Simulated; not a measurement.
Ionisation ladder of neon, from Ne I to Ne X. Each ion is in the ground configuration listed by NIST, and IE = E(next ion) - E(this ion), with E = 0 for the bare nucleus. All-electron calculation, scalar-relativistic Kohn-Sham, LDA (Slater exchange, VWN5 correlation), spin-polarised, spherical densities, finite nucleus; open shells are filled with parallel spins first; Fermi nuclear charge, rms radius 3.0055 fm. Program: a radial shooting solver on a logarithmic mesh with Libxc functionals.

| species | configuration | E (hartree) | IE, Delta-SCF (eV) | IE, NIST (eV) | kind | error (eV) |
|---|---|---|---|---|---|---|
| Ne I | [Ne] | -128.37839 | 22.172 | 21.565 | exp. | +0.607 |
| Ne II | [He] 2s2 2p5 | -127.56358 | 41.574 | 40.963 | exp. | +0.611 |
| Ne III | [He] 2s2 2p4 | -126.03578 | 63.498 | 63.423 | exp. | +0.075 |
| Ne IV | [He] 2s2 2p3 | -123.70226 | 97.658 | 97.190 | semi-emp. | +0.468 |
| Ne V | [He] 2s2 2p2 | -120.11340 | 127.02 | 126.25 | exp. | +0.8 |
| Ne VI | [He] 2s2 2p1 | -115.44540 | 158.17 | 157.93 | exp. | +0.2 |
| Ne VII | [He] 2s2 | -109.63281 | 204.93 | 207.27 | exp. | -2.3 |
| Ne VIII | [He] 2s1 | -102.10181 | 238.60 | 239.10 | semi-emp. | -0.5 |
| Ne IX | [He] | -93.33335 | 1188.1 | 1195.8 | theory | -7.7 |
| Ne X | 1s1 | -49.67268 | 1351.7 | 1362.2 | theory | -10.5 |

Reference values: NIST Atomic Spectra Database (exp. = measured, semi-emp. = semi-empirical, theory = theoretical value adopted there). The ionisation energy per charge of the ion left behind rises most, in proportion, at Ne IX ([He]), from 29.825 to 132.01 eV. Against the entries that are not theoretical the mean signed error is +0.5 % and the largest +2.8 %. Open shells are spherical and high-spin; term and fine-structure splittings are not resolved.

Cost: 10 timed runs behind this took 0.01 to 0.06 s of wall time each (median 0.06 s), on one thread (processor not recorded).
